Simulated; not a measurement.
Mean bond length (Å) of eight compounds of closed-shell metals: PBE-D3(BJ) beside PBE0-D3(BJ), computed with an electronic-structure code for isolated molecules in the bases named; differences from unrounded values. The eight are the first of their class met in an unordered collection, after screening for sound electronic states; none was chosen by its value. Each level has its own optimised geometry.

| molecule | basis | PBE0-D3(BJ) |
|---|---|---|
| Al(Et)(OH)(NH2) (C2H8AlNO), SMILES [CH2]([Al]([NH2])[OH])C | def2-SVP | 1.289 |
| Ga(OH)2(SeH) (GaH₃O₂Se), SMILES [OH][Ga]([OH])[SeH] | def2-SVP | 1.544 |
| Al(Cl)2(GeH3) (AlCl2GeH3), SMILES [Cl][Al]([Cl])[GeH3] | def2-SVP | 1.878 |
| FGaH4N2, SMILES [NH2][Ga]([NH2])[F] | def2-SVP | 1.344 |
| Al(F)2(Cl)(SH2) (AlClF₂H₂S), SMILES S.[F][Al]([F])[Cl] (of its parts, which are bonded in the computed structure), neutral, multiplicity 1 | def2-SVP | 1.771 |
| Ga(H)(OH)2(PH3) (GaH6O2P), SMILES P.[OH][GaH][OH] (of its parts, which are bonded in the computed structure), neutral, multiplicity 1 | def2-SVP | 1.556 |
| Al(F)(OH)(OEt) (C2H6AlFO2), SMILES C(C)[O][Al]([F])[OH] | def2-SVP | 1.310 |
| Zn(NH2)(OSiH3) (H₅NOSiZn), SMILES [SiH3][O][Zn][NH2] | def2-SVP | 1.469 |

Question: Estimate the PBE-D3(BJ) values and say how PBE-D3(BJ) differs from PBE0-D3(BJ) over the set. (The exact figures need the calculation; the answer reports its results.)

Answer: 
```json
[
 {"molecule": "Al(Et)(OH)(NH2) (C2H8AlNO), SMILES [CH2]([Al]([NH2])[OH])C", "PBE-D3(BJ)": "1.299", "difference": "0.010"},
 {"molecule": "Ga(OH)2(SeH) (GaH₃O₂Se), SMILES [OH][Ga]([OH])[SeH]", "PBE-D3(BJ)": "1.561", "difference": "0.018"},
 {"molecule": "Al(Cl)2(GeH3) (AlCl2GeH3), SMILES [Cl][Al]([Cl])[GeH3]", "PBE-D3(BJ)": "1.891", "difference": "0.012"},
 {"molecule": "FGaH4N2, SMILES [NH2][Ga]([NH2])[F]", "PBE-D3(BJ)": "1.360", "difference": "0.016"},
 {"molecule": "Al(F)2(Cl)(SH2) (AlClF₂H₂S), SMILES S.[F][Al]([F])[Cl] (of its parts, which are bonded in the computed structure), neutral, multiplicity 1", "PBE-D3(BJ)": "1.787", "difference": "0.016"},
 {"molecule": "Ga(H)(OH)2(PH3) (GaH6O2P), SMILES P.[OH][GaH][OH] (of its parts, which are bonded in the computed structure), neutral, multiplicity 1", "PBE-D3(BJ)": "1.572", "difference": "0.017"},
 {"molecule": "Al(F)(OH)(OEt) (C2H6AlFO2), SMILES C(C)[O][Al]([F])[OH]", "PBE-D3(BJ)": "1.322", "difference": "0.012"},
 {"molecule": "Zn(NH2)(OSiH3) (H₅NOSiZn), SMILES [SiH3][O][Zn][NH2]", "PBE-D3(BJ)": "1.483", "difference": "0.014"}
]
```
PBE-D3(BJ) lies below PBE0-D3(BJ) in 0 and above it in 8 of the eight; the mean signed difference is 0.014 and the largest 0.018 Å.
